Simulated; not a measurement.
Species: Pd, net charge 0, singlet state.

Property: triplet-singlet gap (E(triplet) - E(singlet); each state is the SCF solution reached for its spin), in kJ/mol. Cores are frozen in MP2, double hybrids, RPA and coupled cluster. Open shells: UHF or UKS. Spin-orbit coupling is left out. The frozen core is the preceding noble-gas configuration, with the filled d and f shells of earlier blocks. Past Kr the def2 sets carry scalar-relativistic core potentials. Basis-set limits of correlation are two-point, X^-3; Hartree-Fock from the larger set.

| level | program | triplet-singlet gap (kJ/mol) |
|---|---|---|
| r2SCAN/def2-TZVPD | unnamed code | ___ |
| BHLYP/def2-TZVPD | unnamed code | ___ |
| CAM-B3LYP/def2-TZVPD | unnamed code | 73.7 |
| MP2/def2-QZVPPD | unnamed code | 124.3 |
| MP2/CBS(def2-TZVPPD,def2-QZVPPD) | unnamed code | 131.6 |
| RI-MP2/def2-QZVPPD | unnamed code | 124.3 |
| RI-MP2/CBS(def2-TZVPPD,def2-QZVPPD) | unnamed code | 131.6 |
| SCS-MP2/def2-SVPD | unnamed code | ___ |
| CCSD/def2-SVPD | unnamed code | 60.3 |
| CCSD/def2-TZVPPD | unnamed code | 73.9 |
| CCSD/def2-QZVPPD | unnamed code | 78.6 |
| CCSD/CBS(def2-TZVPPD,def2-QZVPPD) | unnamed code | ___ |
| CCSD(T)/def2-TZVPPD | unnamed code | 82.0 |
| CCSD(T)/def2-QZVPPD | unnamed code | ___ |
| CCSD(T)/CBS(def2-TZVPPD,def2-QZVPPD) | unnamed code | 95.4 |

Fill in the missing entries.


- r2SCAN/def2-TZVPD, triplet-singlet gap (kJ/mol): 51.6
- BHLYP/def2-TZVPD, triplet-singlet gap (kJ/mol): 59.3
- SCS-MP2/def2-SVPD, triplet-singlet gap (kJ/mol): 81.6
- CCSD/CBS(def2-TZVPPD,def2-QZVPPD), triplet-singlet gap (kJ/mol): 80.2
- CCSD(T)/def2-QZVPPD, triplet-singlet gap (kJ/mol): 90.7

The program is a first-principles code.
